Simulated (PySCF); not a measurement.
**Computed structure and properties of Er(Cp)(NCS)2**

System: Er(Cp)(NCS)2 (singlet in the valence; each metal's 4f electrons, 11 of them, lie in its core potential, out of spins and levels); start: template (Cs). Method: PySCF 2.14.0, RKS PBE0, Er lcecp-1-SVP with ECP57, C def2-SVP, H def2-SVP, N def2-SVP, S def2-SVP; non-relativistic Hamiltonian with scalar-relativistic core potentials where named; density fitting; no spin-orbit coupling.

Input of the relaxation:

```python
mol = gto.M(atom='''
Er     0.00000     0.00000     0.49289
C      0.00000     1.21000     2.72899
C     -1.15080     0.37390     2.72899
C     -0.71120    -0.97890     2.72899
C      0.71120    -0.97890     2.72899
C      1.15080     0.37390     2.72899
H      0.00000     2.30000     2.77899
H     -2.18740     0.71070     2.77899
H     -1.35190    -1.86070     2.77899
H      1.35190    -1.86070     2.77899
H      2.18740     0.71070     2.77899
N      1.72160     0.00000    -1.04531
C      2.60900     0.00000    -1.83821
S      3.80960     0.00000    -2.91091
N     -1.72160     0.00000    -1.04531
C     -2.60900     0.00000    -1.83821
S     -3.80960     0.00000    -2.91091''',
    basis={'Er': 'lcecp-1-SVP', 'C': 'def2-SVP', 'H': 'def2-SVP', 'N': 'def2-SVP', 'S': 'def2-SVP'},
    ecp={'Er': 'lcecp-1-SVP'},
    charge=0, spin=0)
mf = dft.RKS(mol, xc='PBE0')
mf.grids.atom_grid = (50, 194)  # f atoms: unpruned, at least (60, 302)
mf = mf.density_fit()  # fitting sets: Er AutoAux, C def2-universal-JKFIT, H def2-universal-JKFIT, N def2-universal-JKFIT, S def2-universal-JKFIT
mf.conv_tol = 1e-08; mf.max_cycle = 55
mf.kernel(dm0)  # dm0: converged density of the start geometry
# quasi-Newton relaxation in Cartesian coordinates to a largest gradient under 0.00045 Eh/bohr, steps kept in the point group
```

Run from Python with OMP_NUM_THREADS=4; the lines above give its settings. Where DIIS fails, smearing, a level shift and second-order steps follow.
It took 5.2 min on 4 threads of Arm Neoverse V2, on a shared host, from the converged density of the start.

Course of the relaxation:

| step | energy above end (eV) | largest force component within the symmetry (eV/Å) |
| --- | --- | --- |
| 0 | 0.4201 | 3.483 |
| 1 | 0.2289 | 2.654 |
| 2 | 0.0861 | 0.909 |
| 3 | 0.0595 | 0.408 |
| 4 | 0.0417 | 0.232 |
| 5 | 0.0252 | 0.211 |
| 6 | 0.0207 | 0.214 |
| 7 | 0.0171 | 0.167 |
| 14 | 0.0016 | 0.059 |
| 15 | 0.0007 | 0.043 |
| 16 | 0.0002 | 0.026 |
| 17 | 0.0001 | 0.040 |
| 18 | 0.0000 | 0.019 |
| 19 | 0.0000 | 0.008 |
(The steps between are left out.)

Relaxed geometry (Cs):

```xyz
17

Er    0.0000   -0.0139    0.2344
C     0.0000    1.2025    2.5412
C    -1.1496    0.3699    2.5599
C    -0.7112   -0.9748    2.5605
C     0.7112   -0.9748    2.5605
C     1.1496    0.3699    2.5599
H     0.0000    2.2939    2.5690
H    -2.1871    0.7052    2.5715
H    -1.3545   -1.8558    2.5927
H     1.3545   -1.8558    2.5927
H     2.1871    0.7052    2.5715
N     1.8502   -0.0031   -0.9192
C     2.8938    0.0040   -1.5158
S     4.2677    0.0134   -2.2999
N    -1.8502   -0.0031   -0.9192
C    -2.8938    0.0040   -1.5158
S    -4.2677    0.0134   -2.2999
```

```tsv
contact	Å
Er1–C2 (Cp)	2.608
Er1–N12 (NCS)	2.180
Er1–N15 (NCS)	2.180
```

On the finer grid (75, 302):

* HOMO: -6.87 eV
* LUMO: -2.29 eV
* Dipole about the centre of mass: 4.47 D
* Set of Mulliken populations of Er1 outside the core potential: s 2.27, p 6.35, d 1.16, f 0.05
* D3(BJ) dispersion energy (not in the energies): -0.494 eV

| atom | Mulliken (e) | Löwdin (e) | spin (e) |
| --- | --- | --- | --- |
| Er1 | 1.17 | 0.63 | 0.00 |
| C2 | -0.16 | -0.07 | 0.00 |
| C3 | -0.07 | -0.05 | 0.00 |
| C4 | -0.13 | -0.06 | 0.00 |
| C5 | -0.13 | -0.06 | 0.00 |
| C6 | -0.07 | -0.05 | 0.00 |
| H7 | 0.07 | 0.06 | 0.00 |
| H8 | 0.07 | 0.06 | 0.00 |
| H9 | 0.07 | 0.06 | 0.00 |
| H10 | 0.07 | 0.06 | 0.00 |
| H11 | 0.07 | 0.06 | 0.00 |
| N12 | -0.34 | -0.25 | 0.00 |
| C13 | 0.03 | -0.10 | 0.00 |
| S14 | -0.17 | 0.03 | 0.00 |
| N15 | -0.34 | -0.25 | 0.00 |
| C16 | 0.03 | -0.10 | 0.00 |
| S17 | -0.17 | 0.03 | 0.00 |

The 4f levels lie in the core potential and are missing. Their spin isn't counted.

No frequency check is given here. The steps kept the symmetry Cs of the start, so a lower state may lie off it.

Taking off one Cp (charge -1, singlet; the rest: singlet) in vacuum, both parts rigid, costs 9.65 eV; the small basis without counterpoise inflates it. Most of it is the attraction of opposite charges; other ways to part are cheaper, and one spin state was tried for the rest.

Rigid scan of Cp along the line from its metal, all other atoms held (where the atom bridges, its other bond changes as well):

```tsv
distance to the ring centre (Å)	energy (eV)
2.03	0.828
2.13	0.328
2.23	0.074
2.33	0.000
2.43	0.057
2.53	0.207
2.73	0.676
3.03	1.551
3.43	2.698
3.93	3.876
```

Taking off one NCS (charge -1, singlet; the rest: singlet) in vacuum, both parts rigid, costs 7.59 eV; the small basis without counterpoise inflates it. Most of it is the attraction of opposite charges; other ways to part are cheaper, and one spin state was tried for the rest.

Rigid scan of NCS along the line from its metal, all other atoms held (where the atom bridges, its other bond changes as well):

| distance to N12 (Å) | energy (eV) |
| --- | --- |
| 1.88 | 0.958 |
| 1.98 | 0.368 |
| 2.08 | 0.080 |
| 2.18 | 0.000 |
| 2.28 | 0.059 |
| 2.38 | 0.208 |
| 2.58 | 0.652 |
| 2.88 | 1.426 |
| 3.28 | 2.367 |
| 3.78 | 3.271 |

One start shape was tried, so this needn't be the lowest isomer.

An lcecp potential fixes the number of 4f electrons, so in runs with it no electron can move into or out of that shell.
